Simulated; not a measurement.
Cu(NCMe)(SMe) (C3H6CuNS). Charge 0, multiplicity 3. Geometry r2SCAN-D4/def2-SVP, that of the neutral singlet; atoms count from 1.

```xyz
12

Cu   -0.414    0.332    0.983
N     0.781    0.736   -0.324
C     1.548    0.994   -1.164
C     2.501    1.318   -2.202
H     3.121    2.172   -1.887
H     1.979    1.587   -3.134
H     3.160    0.458   -2.400
S    -1.791   -0.080    2.552
C    -2.584   -1.633    1.970
H    -3.114   -1.497    1.015
H    -3.325   -1.932    2.728
H    -1.861   -2.456    1.862
```

At PBE0-D4/def2-TZVP a singlet of charge 0 lies 3.68 eV below the triplet at the same geometry.

Question: Estimate the Mulliken populations from the PBE0/def2-TZVP orbitals of the program.

Answer: 
```tsv
atom	charge (e)	spin (α − β)	d electrons
Cu1	-0.05	0.39	9.67
N2	-0.02	0.10	–
C3	-0.11	0.39	–
C4	-0.27	-0.05	–
H5	0.14	0.06	–
H6	0.15	0.01	–
H7	0.15	0.03	–
S8	-0.07	0.93	–
C9	-0.22	-0.09	–
H10	0.11	0.07	–
H11	0.07	0.09	–
H12	0.11	0.07	–
```
Mulliken values and Mayer orders depend strongly on the basis.

Question: Where does the spin sit?

Answer: Summed by element: Cu 0.39, N 0.10, C 0.26, H 0.32, S 0.93, of 2 unpaired in all. Largest on single atoms: S8 0.93, Cu1 0.39, C3 0.39.

Question: And the Mayer bond orders between bonded heavy atoms (over 0.3)?

Answer: Cu1–N2 1.02 (1.82 Å); Cu1–S8 1.18 (2.13 Å); N2–C3 2.30 (1.17 Å); C3–C4 1.06 (1.45 Å); S8–C9 0.80 (1.84 Å).
